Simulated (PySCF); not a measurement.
Isomers of C5H12BN. Computed with PBE0-D3(BJ)/def2-SVP geometry optimisation, gas phase (PySCF). Energies are electronic, without zero-point or thermal terms, for one conformer each. No frequencies were run at this level. Point groups hold within 0.08 Å.

**Question.** Rank from lowest to highest electronic energy at this level (kcal/mol).
A. B(CNMe)Me3 (`C[N+]#[C-]->B(C)(C)C`)
B. B(NCMe)Me3, `CC#N->B(C)(C)C`
C. `[NH2:1][BH:2][CH:3]1[CH2:4][CH2:5][CH2:6][CH2:7]1` with N1–B2–C3–C4 122°, B2–C3–C4–C5 164°, C3–C4–C5–C6 -32°, C4–C5–C6–C7 9°, C5–C6–C7–C3 17°

**Answer.** C (0.0), B (34.0), A (47.5).

```tsv
SMILES	E (Eh)	E rel (kcal/mol)	dipole (D)	point group	A, B, C (MHz)
NBC1CCCC1	-276.88384	0.0	1.92	near Cs	5935, 1535, 1340
CC#N->B(C)(C)C	-276.82965	34.0	7.05	–	3830, 1340, 1339
C[N+]#[C-]->B(C)(C)C	-276.80820	47.5	6.40	C3v	3824, 1315, 1314
```

**Question.** How do the relative energies change in single points at PBE0/pcSseg-1 (no added dispersion term) on the same geometries?

**Answer.** 
```tsv
SMILES	PBE0-D3(BJ)/def2-SVP (kcal/mol)	PBE0/pcSseg-1 (kcal/mol)	shift
NBC1CCCC1	0.0	0.0	0.0
CC#N->B(C)(C)C	34.0	31.0	-3.0
C[N+]#[C-]->B(C)(C)C	47.5	44.2	-3.3
```

Each column counts from its own lowest isomer. The order is unchanged; the largest shift is 3.3 kcal/mol.

Wall-clock times with 19 atoms in the input: PBE0/pcSseg-1 NMR shielding (3 runs), 19 to 32 s each; PBE0-D3(BJ)/def2-SVP geometry optimisation (3 runs), 76 to 90 s each. They ran on one thread of Arm Neoverse V1 or Arm Neoverse V2 (where recorded). The times give a sense of scale, and aren't a controlled comparison. Some hosts were shared with other jobs, which can slow a run.
